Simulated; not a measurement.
Polarisabilities and homonuclear dispersion coefficients (atomic units). Method: scalar-relativistic Kohn-Sham, LDA (Slater exchange, VWN5 correlation), spin-unpolarised, spherical densities, finite nucleus; Fermi nuclear charge, rms radius of each element as measured or else 0.836 A^(1/3) + 0.57 fm; computed with a radial shooting solver on a logarithmic mesh with Libxc functionals. Response by self-consistent Sternheimer equations with the Hartree and adiabatic LDA kernel, the relativistic mass of each level held fixed and spin-orbit coupling left out. For heavy and open-shell atoms this level of theory can miss by tens of per cent. "Uncoupled" leaves out the induced potential. Quadrupole and octupole values are given only where no p, d or f shell is open.

| species | configuration | alpha1 (bohr^3) | alpha1, uncoupled | alpha2 (bohr^5) | alpha3 (bohr^7) | C6 | C8 | recommended alpha1 |
|---|---|---|---|---|---|---|---|---|
| Ta+ | [Xe] 4f14 5d3 6s1 | 40.21 | 69.39 | - | - | 343.7 | - | - |
| Tm | [Xe] 4f13 6s2 | 129.5 | 244.1 | - | - | 1778 | - | 144 +/- 15 |
| Si2+ | [Ne] 3s2 | 11.21 | 19.11 | 35.24 | 178.1 | 37.71 | 747.3 | - |
| Sb | [Kr] 4d10 5s2 5p3 | 50.79 | 77.94 | - | - | 562.6 | - | 43 +/- 2 |
| Pb2+ | [Hg] | 12.95 | 25.31 | 44.08 | 350.4 | 89.94 | 1719 | - |
| As3+ | [Ar] 3d10 4s2 | 6.521 | 11.13 | 14.04 | 56.62 | 20.29 | 274.1 | - |
| Md+ | [Rn] 5f13 7s1 | 42.95 | 71.39 | - | - | 359.9 | - | - |

Recommended values: Schwerdtfeger and Nagle, table of static dipole polarisabilities (2023 update), measured or computed.

Beside tabulated values, note that spin-unpolarised runs miss the spin-polarisation part of the exchange energy of open shells.

Time and hardware: 7 timed runs behind this took 0.14 to 2.9 s of wall time each (median 0.66 s), on one thread (processor not recorded).
